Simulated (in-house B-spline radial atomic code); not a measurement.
Response and correlation along the 14-electron series, closed shell [Ne] 3s2 (3p1/2)2; the second-order energy is extrapolated in partial waves. Computed with a B-spline radial code for spherical atoms: relativistic RPA and second-order many-body perturbation theory on Dirac-Hartree-Fock.

Closed in jj coupling only.

| ion | Z | dipole polarisability (bohr³) | quadrupole polarisability (bohr⁵) | ratio of RPA to uncoupled dipole | second order correlation energy (Eh) | C6 of two such ions (Eh bohr⁶) |
| --- | --- | --- | --- | --- | --- | --- |
| Au65+ | 79 | 0.0015487 | 4.156e-05 | 1.0168 | -0.77025 | 5.7489e-05 |
| Hg66+ | 80 | 0.0014366 | 3.7184e-05 | 1.016 | -0.77088 | 5.1826e-05 |
| Tl67+ | 81 | ? | ? | ? | ? | ? |
| Pb68+ | 82 | ? | ? | ? | ? | ? |
| Bi69+ | 83 | 0.0011486 | 2.6779e-05 | 1.0139 | -0.77304 | 3.8094e-05 |
| Po70+ | 84 | 0.0010667 | 2.4044e-05 | 1.0133 | -0.77388 | 3.4415e-05 |
| At71+ | 85 | ? | ? | ? | ? | ? |
| Rn72+ | 86 | 0.00092067 | 1.943e-05 | 1.012 | -0.77571 | 2.8128e-05 |
| Fr73+ | 87 | 0.00085563 | 1.7485e-05 | 1.0114 | -0.77675 | 2.5444e-05 |
| Ra74+ | 88 | 0.00079537 | 1.5745e-05 | 1.0108 | -0.77786 | 2.3025e-05 |
| Ac75+ | 89 | 0.00073946 | 1.4187e-05 | 1.0103 | -0.77909 | 2.0843e-05 |
| Th76+ | 90 | 0.00068772 | 1.2792e-05 | 1.0097 | -0.78047 | 1.8876e-05 |

(1) Fill in the row of Tl67+.

(2) Fill in the row of Pb68+.

(3) Fill in the row of At71+.

(4) How fast does the dipole polarisability fall along the series?

Results:

(1) dipole polarisability (bohr³): 0.0013329; quadrupole polarisability (bohr⁵): 3.33e-05; ratio of RPA to uncoupled dipole: 1.0153; second order correlation energy (Eh): -0.77156; C6 of two such ions (Eh bohr⁶): 4.6747e-05.

(2) dipole polarisability (bohr³): 0.0012371; quadrupole polarisability (bohr⁵): 2.9849e-05; ratio of RPA to uncoupled dipole: 1.0146; second order correlation energy (Eh): -0.77227; C6 of two such ions (Eh bohr⁶): 4.2188e-05.

(3) dipole polarisability (bohr³): 0.00099079; quadrupole polarisability (bohr⁵): 2.1605e-05; ratio of RPA to uncoupled dipole: 1.0126; second order correlation energy (Eh): -0.77476; C6 of two such ions (Eh bohr⁶): 3.1104e-05.

(4) From 0.001549 to 0.0006877 bohr³; a fit of its logarithm against log Z from Z = 79 to 90 has slope -6.23.

Run times: 12 timed runs behind this needed 1 to 3.9 s of wall time each (median 1.1 s), on one thread (processor not recorded).
